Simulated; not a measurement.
PBE against PBE0 for [Ge3H7]+, multiplicity 1. Each level is taken at its own relaxed geometries (where no basis is named, def2-TZVP; DFT functionals carry a dispersion term only where D3 is named).

The structure compared is the lowest at PBE0 among those that both levels reach and that pass the checks made (modes over 15 cm⁻¹, clear bonding, no singlet with degenerate open orbitals and, where defined, T1 under 0.022 for singlets or 0.03 for open shells and <S²> within 0.1 of the pure value). Its geometry at PBE0:

```xyz
10

Ge     2.2396     0.3346     0.1970
Ge     0.0256    -0.4210    -0.5607
Ge    -2.2599    -0.0002     0.2435
H      2.9558    -0.9798     0.5138
H      2.0196     1.2431     1.4006
H      2.8019     1.0387    -1.0392
H      0.0821    -1.3530    -1.7918
H     -2.9464     0.6089    -0.9805
H     -2.1522     0.9344     1.4423
H     -2.7658    -1.4055     0.5751
```
Charge +1, spin multiplicity 1.

```csv
quantity,PBE,PBE0,PBE − PBE0
"second structure (C1) above Ge3H7 (C2v) (kcal/mol)",1.2,2.1,-1.0
mean Ge–Ge bond (Å),2.471,2.459,+0.012
mean Ge–H bond (Å),1.542,1.530,+0.011
highest mode (cm⁻¹),2159,2227,-68
harmonic zero-point energy (kcal/mol),32.37,33.71,-1.33
```

At PBE0 one hydrogen of the C1 structure bridges a Ge–Ge bond (2 Ge–Ge, 8 Ge–H bonds); at PBE no hydrogen is close enough to count as bridging (2 Ge–Ge, 7 Ge–H). The other rows are for the C2v structure. Energy differences are electronic, without zero-point terms. The ab initio and DFT runs are restricted. Only some starts were tried; other isomers or loose complexes may lie lower. Modes are matched by rank, not by symmetry. 

PBE0 is itself an approximate functional, so these are differences between two approximations. Differences are taken before rounding.
Bonds are judged by distance (1.2 times the sum of covalent radii, 1.32 for bridging hydrogen, 1.5 where pieces are held stiffly; atoms across a flat four-ring of two O, N, S or halogen bridges, and doubly bridged s-block atoms, are not joined).
